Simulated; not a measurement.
Input (RPA@PBE/def2-QZVPP):
A basis named .json is the Basis Set Exchange file of that set.

Input:
```yaml
crystal:
  periodic: [false, false, false]
  atoms:
    - {symbol: Ca, position_ang: [-0.00000000, -0.00000000, -1.12308380]}
    - {symbol: Cl, position_ang: [0.00000000, 0.00000000, 1.32127506]}
basis:
  gaussian:
    orbitals: def2-QZVPP.json
hamiltonian:
  xc: pbe
magnetization: {spin_polarized: true, initial_magnetization: 1}
correlation: {method: rpa, electrons: outside_noble_gas}
```

Output:

```
Functional definition: PBE
integrals: 0.15 GiB planned
856 factors; integrals over basis functions are off by at most 1.1e-3 eV
mean field: 0.46 GiB planned
mean field evaluation 1: about -30950.9081 eV, gradient 1.6e1 eV
mean field evaluation 2: about -30950.9083 eV, gradient 1.6e1 eV
mean field evaluation 4: about -30952.2671 eV, gradient 6.4e0 eV
mean field evaluation 8: about -30952.4842 eV, gradient 1.1e-1 eV
mean field evaluation 16: about -30952.4843 eV, gradient 7.4e-6 eV
mean field evaluation 32: about -30952.4843 eV, gradient 2.4e-6 eV
mean field evaluation 64: about -30952.3617 eV, gradient 2.2e0 eV
mean field evaluation 96: about -30928.0605 eV, gradient 2.9e1 eV
mean field -30952.48431121 eV, -1137.4828180894 hartree, gradient 7.4e-6 eV, S^2 0.750216; 6 other end points of the search recorded, 0 dependent functions left out
14 core orbitals not correlated
reference -30921.68082186 eV, -1136.3508107355 hartree; 5, 4 occupied and 121, 122 virtual orbitals, 856 factors
Total energy: -30932.62546626 eV, -1136.7530189985 hartree
```
